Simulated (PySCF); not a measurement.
# Spinor energies of Lr⁸⁶⁺ (lawrencium, charge +86)

Start: [Ne] 3s2 3p5; 3p1/2 filled at m_j = +1/2; 3p3/2 filled at m_j = -3/2, -1/2, +1/2, +3/2. Calculated with PySCF 2.14 in an even-tempered Gaussian basis (17 s from 38 bohr⁻², ratio 2.4; 15 p from 50 bohr⁻², ratio 2.4; 4 d from 170 bohr⁻², ratio 2.6; 4 f from 250 bohr⁻², ratio 2.6): generalised Hartree-Fock with the X2C-1e Hamiltonian and a Gaussian nucleus; one run each with spin-orbit coupling (SO) screened by Boettger's factors, then bare. This is a chosen level, not necessarily the ground level.

```json
{"spinor shell": "1s1/2", "electrons": "2", "ε, screened SO (eV)": "-162369.0", "ε, bare SO (eV)": "-162362.6", "weight of nominal j (bare SO)": "1.000", "rms radius, bare SO (bohr)": "0.0127"}
{"spinor shell": "2s1/2", "electrons": "2", "ε, screened SO (eV)": "-38445.8", "ε, bare SO (eV)": "-38444.3", "weight of nominal j (bare SO)": "1.000", "rms radius, bare SO (bohr)": "0.0512"}
{"spinor shell": "2p1/2", "electrons": "2", "ε, screened SO (eV)": "-37531.5", "ε, bare SO (eV)": "-37684.8", "weight of nominal j (bare SO)": "1.000", "rms radius, bare SO (bohr)": "0.0421"}
{"spinor shell": "2p3/2", "electrons": "4", "ε, screened SO (eV)": "-30615.4", "ε, bare SO (eV)": "-30585.6", "weight of nominal j (bare SO)": "1.000", "rms radius, bare SO (bohr)": "0.0530"}
{"spinor shell": "3s1/2", "electrons": "2", "ε, screened SO (eV)": "-15146.1", "ε, bare SO (eV)": "-15145.7", "weight of nominal j (bare SO)": "1.000", "rms radius, bare SO (bohr)": "0.126"}
{"spinor shell": "3p1/2", "electrons": "1", "ε, screened SO (eV)": "-14805.3", "ε, bare SO (eV)": "-14845.1", "weight of nominal j (bare SO)": "1.000", "rms radius, bare SO (bohr)": "0.118"}
{"spinor shell": "3p3/2", "electrons": "4", "ε, screened SO (eV)": "-12920.0", "ε, bare SO (eV)": "-12911.7", "weight of nominal j (bare SO)": "1.000", "rms radius, bare SO (bohr)": "0.136"}
```

```tsv
quantity	screened SO	bare SO
E (hartree)	-27508.62880	-27516.02165
M_J	1/2	1/2
⟨J²⟩	0.750	0.750
⟨L²⟩	2.197	2.207
⟨S²⟩	0.947	0.956
```

Each row is a mean over spinors that exchange with the open shell spreads, by up to 40.284 eV (2p1/2).

Breit and QED terms are absent; they matter most for the inner s and p1/2 levels.

Densities and radii are taken from the X2C orbitals without a picture-change correction, which distorts them close to the nucleus.
